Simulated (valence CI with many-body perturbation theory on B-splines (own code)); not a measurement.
E1 transitions of At III

Calculated by configuration interaction combined with many-body perturbation theory (CI+MBPT): five valence electrons over a frozen Dirac-Fock core [Xe] 4f14 5d10, a basis of 11 s, 11 p, 10 d, 8 f, 5 g, 2 h functions for each j, with the one-electron correlation potential Σ1 (screened to all orders), the two-electron term Σ2, the three-electron term Σ3, Breit, model QED; selected single and double excitations, second order for the rest, scaled by the run's own slope (own B-spline code, finite nucleus).

No measured spectrum was set against this ion. As an estimate, levels hold to about 250 cm⁻¹ or 0.2 % of their energy and the worst to 1 %, as in measured heavy ions of charge 2 to 7. Among the levels kept, up to 3100 cm⁻¹ of a level comes from second order outside the variational space, and about a tenth of that is noise between levels of different J, which matters for small intervals.

Lines 151 to 200 of 598 in falling wavelength, among levels below 23.977 eV, chosen from the strongest by gf and those to the six lowest levels. Wavelengths and rates use the calculated energies, so an error of 200 cm⁻¹ moves a line at 7435 Å by 1.5 % and its rate by three times that or more. Electric multipoles are in the length gauge, E1 and E2 with the static RPA response of the core. Weak lines are less certain than strong ones. Lines between different terms over intervals too small for the method are left out, as are lines whose strength nearly cancels. Where a level lies close to another of its J and parity, the split of strength between their lines is uncertain. The highest levels of a list are the least certain.

Levels are named by their leading jj configuration (3d3/2^4 stands for four electrons in 3d with j = 3/2), which in mixed levels can hold well under half, so a name can repeat and another be missing. Letters in brackets count levels of one name in rising energy.

| λ vac (Å) | Upper | Lower | A (s⁻¹) | log gf | Branch % |
| --- | --- | --- | --- | --- | --- |
| 7435 | (6s^2 6p1/2^2 7d3/2) J=3/2 | (5f5/2 6s^2 6p1/2^2) J=5/2 | 1.91e+07 | -0.20 | 1.7 |
| 7401 | (6s^2 6p1/2 6p3/2 7d5/2) J=1/2 | (5f7/2 6s^2 6p1/2 6p3/2) J=3/2 | 1.92e+07 | -0.50 | 0.7 |
| 7399 | (6s^2 6p1/2 6p3/2 7d3/2) J=1/2 [a] | (5f5/2 6s^2 6p1/2 6p3/2) J=3/2 [a] | 1.97e+07 | -0.49 | 1.2 |
| 7383 | (6s^2 6p1/2 6p3/2 7d3/2) J=5/2 [b] | (5f5/2 6s^2 6p1/2 6p3/2) J=5/2 [b] | 3.68e+06 | -0.74 | 0.2 |
| 7302 | (6s^2 6p1/2^2 7p3/2) J=3/2 | (6s 6p1/2^2 6p3/2^2) J=5/2 | 6.62e+06 | -0.67 | 1.6 |
| 7252 | (6s^2 6p1/2 6p3/2 8p3/2) J=1/2 [c] | (6s^2 6p1/2 6p3/2 8s) J=3/2 [b] | 1.88e+07 | -0.53 | 9.5 |
| 7252 | (6s^2 6p1/2 6p3/2 6f5/2) J=7/2 | (6s^2 6p1/2 6p3/2 7d3/2) J=5/2 [a] | 4.90e+07 | 0.49 | 24.2 |
| 7180 | (6s^2 6p3/2^2 7p1/2) J=3/2 | (6s^2 6p3/2^2 6d3/2) J=5/2 | 7.31e+06 | -0.65 | 2.7 |
| 7159 | (6s^2 6p1/2 6p3/2 6f7/2) J=7/2 | (6s^2 6p3/2^2 6d5/2) J=5/2 [b] | 6.64e+06 | -0.39 | 3.3 |
| 7151 | (6s^2 6p1/2^2 9d5/2) J=5/2 | (5f5/2 6s^2 6p1/2 6p3/2) J=7/2 [b] | 3.92e+06 | -0.74 | 0.4 |
| 7118 | (6s^2 6p1/2^2 8d5/2) J=5/2 | (6s^2 6p1/2^2 8p3/2) J=3/2 | 1.04e+08 | 0.68 | 18.4 |
| 7085 | (6s^2 6p1/2^2 7d5/2) J=5/2 | (5f7/2 6s^2 6p1/2^2) J=7/2 | 2.10e+07 | -0.02 | 0.8 |
| 7072 | (6s^2 6p1/2^2 11s) J=1/2 | (6s^2 6p1/2^2 9p3/2) J=3/2 | 1.32e+07 | -0.71 | 4.6 |
| 7042 | (6s^2 6p3/2^2 7p3/2) J=3/2 | (6s^2 6p1/2 6p3/2 8s) J=3/2 [a] | 6.37e+06 | -0.72 | 2.9 |
| 7009 | (6s^2 6p1/2 6p3/2 7d3/2) J=5/2 [b] | (5f7/2 6s^2 6p1/2 6p3/2) J=7/2 [b] | 4.76e+06 | -0.68 | 0.2 |
| 6986 | (6s^2 6p3/2^2 7p1/2) J=5/2 | (6s^2 6p3/2^2 6d3/2) J=5/2 | 7.83e+06 | -0.46 | 3.3 |
| 6952 | (6s^2 6p1/2 6p3/2 7d3/2) J=3/2 [b] | (5f5/2 6s^2 6p1/2 6p3/2) J=5/2 [b] | 1.07e+07 | -0.51 | 0.4 |
| 6780 | (6s^2 6p1/2^2 8d3/2) J=3/2 | (6s^2 6p1/2 6p3/2 7p3/2) J=1/2 [b] | 1.87e+07 | -0.29 | 3.4 |
| 6711 | (6s^2 6p1/2 6p3/2 7d5/2) J=9/2 | (5f7/2 6s^2 6p1/2 6p3/2) J=11/2 | 1.80e+07 | 0.08 | 4.0 |
| 6695 | (6s^2 6p1/2 6p3/2 8p3/2) J=5/2 [b] | (6s^2 6p3/2^2 6d5/2) J=3/2 | 6.90e+06 | -0.56 | 4.2 |
| 6625 | (6s^2 6p1/2 6p3/2 7p1/2) J=3/2 [b] | (6s^2 6p1/2 6p3/2 6d3/2) J=5/2 [b] | 8.16e+06 | -0.67 | 2.4 |
| 6472 | (6s^2 6p1/2 6p3/2 7d5/2) J=7/2 [a] | (5f7/2 6s^2 6p1/2 6p3/2) J=9/2 [a] | 2.17e+07 | 0.04 | 2.9 |
| 6441 | (6s^2 6p1/2^2 9s) J=1/2 | (6s^2 6p1/2^2 8p1/2) J=1/2 | 3.91e+07 | -0.31 | 3.4 |
| 6430 | (6s^2 6p1/2 6p3/2 6f5/2) J=5/2 | (6s^2 6p3/2^2 6d5/2) J=3/2 | 7.21e+06 | -0.57 | 4.1 |
| 6417 | (6s^2 6p1/2 6p3/2 7d5/2) J=5/2 [b] | (5f7/2 6s^2 6p1/2 6p3/2) J=7/2 [b] | 1.01e+07 | -0.43 | 0.4 |
| 6365 | (6s^2 6p1/2 6p3/2 7d5/2) J=3/2 [a] | (5f7/2 6s^2 6p1/2 6p3/2) J=5/2 [a] | 1.58e+07 | -0.42 | 0.4 |
| 6361 | (6s^2 6p1/2 6p3/2 7d3/2) J=7/2 | (5f5/2 6s^2 6p1/2 6p3/2) J=9/2 | 1.69e+07 | -0.09 | 3.1 |
| 6306 | (6s^2 6p1/2 6p3/2 7d3/2) J=5/2 [a] | (5f5/2 6s^2 6p1/2 6p3/2) J=7/2 [a] | 1.92e+07 | -0.16 | 1.4 |
| 6268 | (6s^2 6p1/2 6p3/2 7p3/2) J=3/2 [b] | (6s^2 6p1/2 6p3/2 6d5/2) J=5/2 [b] | 1.30e+07 | -0.51 | 3.0 |
| 6189 | (6s^2 6p1/2 6p3/2 6f5/2) J=3/2 | (6s^2 6p3/2^2 6d5/2) J=3/2 | 7.73e+06 | -0.75 | 4.3 |
| 6180 | (6s^2 6p1/2 6p3/2 7d5/2) J=5/2 [a] | (5f7/2 6s^2 6p1/2 6p3/2) J=7/2 [a] | 2.10e+07 | -0.14 | 0.7 |
| 6125 | (6s^2 6p1/2 6p3/2 8p3/2) J=5/2 [b] | (6s^2 6p3/2^2 6d3/2) J=3/2 [b] | 1.09e+07 | -0.43 | 6.6 |
| 6113 | (6s^2 6p3/2^2 7p1/2) J=5/2 | (6s^2 6p3/2^2 6d3/2) J=7/2 | 3.33e+07 | 0.05 | 14.2 |
| 6011 | (6s^2 6p3/2^2 7p3/2) J=3/2 | (6s^2 6p3/2^2 6d5/2) J=5/2 [a] | 1.76e+07 | -0.42 | 7.9 |
| 5989 | (6s^2 6p1/2 6p3/2 7d3/2) J=3/2 [a] | (5f5/2 6s^2 6p1/2 6p3/2) J=5/2 [a] | 9.60e+06 | -0.69 | 0.2 |
| 5902 | (6s^2 6p1/2 6p3/2 6f5/2) J=5/2 | (6s^2 6p3/2^2 6d3/2) J=3/2 [b] | 1.84e+07 | -0.24 | 10.4 |
| 5804 | (6s^2 6p1/2^2 8d3/2) J=3/2 | (6s^2 6p1/2^2 8p1/2) J=1/2 | 8.88e+07 | 0.25 | 16.1 |
| 5747 | (6s^2 6p1/2 6p3/2 7p3/2) J=5/2 [b] | (6s^2 6p1/2 6p3/2 6d5/2) J=3/2 [b] | 8.49e+06 | -0.60 | 2.1 |
| 5566 | (5f5/2 6s^2 6p1/2 6p3/2) J=7/2 [b] | (6s^2 6p1/2^2 7d5/2) J=5/2 | 4.14e+07 | 0.19 | 12.3 |
| 5510 | (6s^2 6p1/2 6p3/2 7p3/2) J=5/2 [b] | (6s^2 6p1/2 6p3/2 6d5/2) J=7/2 [b] | 4.50e+07 | 0.09 | 11.1 |
| 5493 | (6s^2 6p1/2^2 8p1/2) J=1/2 | (6s^2 6p1/2 6p3/2 6d5/2) J=3/2 [b] | 2.40e+07 | -0.66 | 18.1 |
| 5308 | (6s^2 6p1/2^2 6g9/2) J=9/2 | (6s^2 6p1/2^2 6f7/2) J=7/2 | 1.87e+07 | -0.10 | 8.6 |
| 5306 | (6s^2 6p1/2^2 6g7/2) J=7/2 | (6s^2 6p1/2^2 6f5/2) J=5/2 | 1.98e+07 | -0.17 | 9.4 |
| 5077 | (6s^2 6p3/2^2 7p1/2) J=3/2 | (6s 6p1/2 6p3/2^3) J=3/2 [b] | 1.27e+07 | -0.71 | 4.6 |
| 5065 | (6s^2 6p1/2^2 7p1/2) J=1/2 | (6s^2 6p1/2^2 6d3/2) J=3/2 | 8.44e+07 | -0.19 | 39.9 |
| 5035 | (6s^2 6p1/2^2 7g9/2) J=9/2 | (5f5/2 6s^2 6p1/2 6p3/2) J=7/2 [b] | 7.15e+06 | -0.57 | 6.5 |
| 4979 | (6s^2 6p1/2 6p3/2 7p1/2) J=3/2 [a] | (6s^2 6p1/2 6p3/2 7s) J=3/2 [b] | 1.23e+07 | -0.74 | 5.3 |
| 4916 | (6s^2 6p1/2 6p3/2 8s) J=3/2 [b] | (6s^2 6p1/2 6p3/2 7p3/2) J=1/2 [b] | 1.51e+07 | -0.66 | 0.4 |
| 4853 | (6s^2 6p3/2^2 7p3/2) J=3/2 | (6s^2 6p3/2^2 6d3/2) J=3/2 [a] | 1.87e+07 | -0.58 | 8.4 |
| 4834 | (6s^2 6p1/2 6p3/2 7p3/2) J=1/2 [b] | (6s^2 6p1/2 6p3/2 6d5/2) J=3/2 [b] | 3.03e+07 | -0.67 | 12.6 |

The calculation behind this needed 10 min of wall time on one thread of Intel Xeon at 2.3 GHz. The host was shared with other jobs, which can slow a run.
